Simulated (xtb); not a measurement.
xtb input:

```bash
xtb mol.xyz --gfn 2 --sp --chrg 0 --uhf 2
```
mol.xyz:
```
3

Se    -0.00124381     0.05708994     0.00093953
H     -1.02995211    -0.99348070    -0.01282780
H      1.07224155    -0.94757714    -0.01911605
```

What final total energy does it print?

-4.00567 Eh (GFN2-xTB).
